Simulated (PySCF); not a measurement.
Ranking problems on computed properties.

Each SMILES stands for a single optimised conformer of the isolated species, non-relativistic unless stated. Electronic properties by PySCF.

Dipoles, sizes and rotational constants follow the conformer. The torsions of the flexible species, by atom-mapped SMILES:
- `[CH3:1][NH:2][SiH2:3][NH2:4]`: C1–N2–Si3–N4 -153°, H–N4–Si3–N2 -149°, H–N4–Si3–N2 62°
- `[CH3:1][NH:2][BH:3][S:4][CH3:5]`: C1–N2–B3–S4 -179°, N2–B3–S4–C5 -178°
- `[CH3:1][C:2](=[O:3])[NH:4]/[CH:5]=[CH:6]/[O:7][SiH3:8]`: C1–C2–N4–C5 -178°, C2–N4–C5–C6 180°, C5–C6–O7–Si8 1°

**Question.** Rank by lowest singlet excitation, lowest first (TDDFT CAM-B3LYP/def2-SVPD at PBE0-D3(BJ)/def2-SVP geometries).
A. `CNBSC`
B. `[AlH2][CH]1CC1`
C. `[PH3]->[Ti](<-[PH3])([Cl])([Cl])([Cl])[Cl]`
D. `CN[SiH2]N`

**Answer.** C (3.11 eV), B (5.18 eV), A (5.73 eV), D (6.17 eV).

**Question.** Rank by HOMO–LUMO gap, lowest first (CAM-B3LYP/def2-SVPD at PBE0-D3(BJ)/def2-SVP geometries).
A. `[PH3]->[Ti](<-[PH3])([Cl])([Cl])([Cl])[Cl]`
B. `CN[SiH2]N`
C. `[AlH2][CH]1CC1`
D. `CNBSC`

**Answer.** A (6.66 eV), C (8.67 eV), D (8.87 eV), B (9.32 eV).

**Question.** By how much do the two ends of that ranking differ?

**Answer.** By 2.66 eV, between `CN[SiH2]N` and `[PH3]->[Ti](<-[PH3])([Cl])([Cl])([Cl])[Cl]`.

**Question.** Rank by lowest triplet excitation (Tamm–Dancoff), lowest first (TDA CAM-B3LYP/def2-SVPD at PBE0-D3(BJ)/def2-SVP geometries).
A. `[AlH2][CH]1CC1`
B. `CNBSC`
C. `CN[SiH2]N`
D. `[PH3]->[Ti](<-[PH3])([Cl])([Cl])([Cl])[Cl]`

**Answer.** D (2.92 eV), A (4.87 eV), B (5.03 eV), C (5.93 eV).

**Question.** Rank by electronic spatial extent ⟨r²⟩ about the centre of nuclear charge, highest first (CAM-B3LYP/def2-SVPD at PBE0-D3(BJ)/def2-SVP geometries).
A. `CNBSC`
B. `CN[SiH2]N`
C. `[PH3]->[Ti](<-[PH3])([Cl])([Cl])([Cl])[Cl]`
D. `[AlH2][CH]1CC1`

**Answer.** C (2432 bohr²), A (827 bohr²), B (503 bohr²), D (438 bohr²).

**Question.** Rank by HOMO energy, lowest first (CAM-B3LYP/def2-SVPD at PBE0-D3(BJ)/def2-SVP geometries).
A. `[PH3]->[Ti](<-[PH3])([Cl])([Cl])([Cl])[Cl]`
B. `CN[SiH2]N`
C. `[AlH2][CH]1CC1`
D. `CNBSC`

**Answer.** A (-9.18 eV), C (-9.01 eV), B (-8.02 eV), D (-7.77 eV).

**Question.** Give the two extremes of that set in hartree.

**Answer.** `[PH3]->[Ti](<-[PH3])([Cl])([Cl])([Cl])[Cl]`: -0.337 Eh; `CNBSC`: -0.285 Eh.

**Question.** Rank by smallest rotational constant, highest first (PBE0-D3(BJ)/def2-SVP).
A. `N#[C][Co](<-[C-]#[O+])(<-[C-]#[O+])(<-[C-]#[O+])<-[C-]#[O+]`
B. `CNBSC`
C. `CN[SiH2]N`
D. `[AlH2][CH]1CC1`
E. `CC(=O)N/C=C/O[SiH3]`

**Answer.** D (3.325 GHz), C (2.730 GHz), B (1.477 GHz), A (0.816 GHz), E (0.581 GHz).

Wall time of the runs: PBE0-D3(BJ)/def2-SVP geometry optimisation (5 runs, 11 to 17 atoms), 14 s to 5.5 min each; TDDFT CAM-B3LYP/def2-SVPD (4 runs, 11 to 13 atoms), 65 s to 2.7 min each. They ran on one thread of various Arm Neoverse and Intel Xeon processors (where recorded). The times give a sense of scale, and aren't a controlled comparison. Some hosts were shared with other jobs.
